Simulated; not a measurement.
Results of a calculation; reference values are marked as such.
Correlation energies from several functionals, in hartree. Species: Ga21+ [Ne]; No [Rn] 5f14 7s2; P4+ [Ne] 3s1; Sn2+ [Kr] 4d10 5s2; He+ 1s1. Level of theory: non-relativistic Kohn-Sham, LDA (Slater exchange, Perdew-Wang correlation), spin-polarised, spherical densities, point nucleus (a radial shooting solver on a logarithmic mesh with Libxc functionals). Every spin shell is full or empty, so the densities are truly spherical. Functionals are evaluated on that one density, not self-consistently.

| functional | Ga21+ | No | P4+ | Sn2+ | He+ |
|---|---|---|---|---|---|
| PW92 | -1.1494 | -10.973 | -0.93605 | -4.6732 | -0.029195 |
| VWN5 | -1.1540 | -11.016 | -0.94085 | -4.6937 | -0.029137 |
| PZ | -1.1514 | -10.987 | -0.93317 | -4.6717 | -0.029318 |
| Chachiyo | -1.1392 | -10.863 | -0.92057 | -4.6126 | -0.028974 |
| PBE | -0.43277 | -6.6134 | -0.40661 | -2.5960 | -0.0060890 |
| PBEsol | -0.51674 | -7.3617 | -0.48244 | -2.9387 | -0.0083597 |
| PW91 | -0.51122 | -7.0710 | -0.45472 | -2.8074 | -0.0072093 |
| AM05 | -1.0413 | -10.394 | -0.84512 | -4.3538 | -0.025502 |
| revTPSS | -0.44293 | -6.6598 | -0.41724 | -2.6290 | 0 |

Cost: 5 timed runs behind this needed 0.1 to 0.5 s of wall time each (median 0.17 s), on one thread (processor not recorded).
